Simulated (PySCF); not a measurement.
# ³¹P chemical shifts

- geometry from GFN2-xTB
- σ from GIAO-PBE0/pcSseg-1
- run in PySCF
- a single conformation, no solvent model, no relativistic terms, fast rotation and ring inversion assumed for equivalent nuclei

Shieldings were converted by a linear fit to measured shifts: ³¹P: δ = 270.09 − 0.828σ (rms 18.1 ppm, 64 shifts vs H3PO4, solution or neat liquid). A few per cent of atoms miss by over 2 rms, more outside the fitted compound classes.

Q: Give the ³¹P shifts of `c1ccc2[pH]ccc2c1`, `P#CCc1ccccc1`, `O=P1(C(F)=C(F)F)C=CCC=C1`.

A: 
| compound | environment | δ (ppm) |
| --- | --- | --- |
| c1ccc2[pH]ccc2c1 | ring phosphorus | -58.5 |
| P#CCc1ccccc1 | phosphorus bonded to C | 3.1 |
| O=P1(C(F)=C(F)F)C=CCC=C1 | phosphorus bonded to 3 C, O, in a 6-membered ring | -23.0 |

Q: Order these by ³¹P shift, lowest first.
A. C[P@]1(=O)C[C@H](C(F)(F)F)C1
B. CC#C[Si@@H](F)[SiH2]P
C. C=CP(c1ccco1)C(F)(F)F
D. C#Cc1cpccc1C
E. C[Si]1(P)CC1
F. CC[C@@H]1[C@H](C(F)(F)F)[P@H]1=O

A: B (-256.2 ppm, phosphorus bonded to Si, 2 H), E (-233.5 ppm, phosphorus bonded to Si, 2 H), F (-66.3 ppm, phosphorus bonded to 2 C, O, H, in a 3-membered ring), C (-9.8 ppm, phosphorus bonded to 3 C), A (17.9 ppm, phosphorus bonded to 3 C, O, in a 4-membered ring), D (182.0 ppm, phosphorus bonded to 2 C, in a 6-membered ring).

Time and hardware: 9 timed runs behind this (PBE0/pcSseg-1 NMR shielding; inputs of 14 to 18 atoms) needed 10 to 79 s of wall time each (median 50 s), on one thread of various Arm Neoverse and Intel Xeon processors (where recorded). Some hosts were shared, so the times are rough.
